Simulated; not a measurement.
The numbers below are computed, except where a source is named.
Valence configurations of Pa III (all share [Rn]). Code: a radial shooting solver on a logarithmic mesh with Libxc functionals. Model: scalar-relativistic Kohn-Sham, PBEsol, spin-unpolarised, spherical densities, point nucleus. Energies are relative to 5f2 6d1; eigenvalues in eV.

valence              E (eV)    e(5f)    e(6d)    e(7p)    e(7s)
5f2 7s1              -0.461  -16.598        -        -  -15.401
5f3                  -0.336  -12.345        -        -        -
5f2 6d0.5 7s0.5      -0.255  -15.843  -14.503        -  -14.966
5f2 6d1               0.000  -15.102  -13.976        -        -
5f1.5 6d1 7s0.5       0.673  -17.399  -15.113        -  -15.349
5f1 6d1 7s1           2.131  -19.842  -16.278        -  -16.150
5f2 7p1               4.393  -17.831        -  -11.296        -
5f1 6d0.5 7s1 7p0.5   4.866  -21.284  -17.296  -11.664  -16.943
5f1 6d1 7p1           7.304  -21.083  -17.209  -11.710        -

NIST lists [Rn] 5f2 6d1 as the ground configuration; this level of theory puts 5f2 7s1 lower, by 0.461 eV. The energies are those of spherical spin-averaged densities, not of single terms.

Run times: 9 timed runs behind this took 0.21 to 0.25 s of wall time each (median 0.22 s), on one thread (processor not recorded).
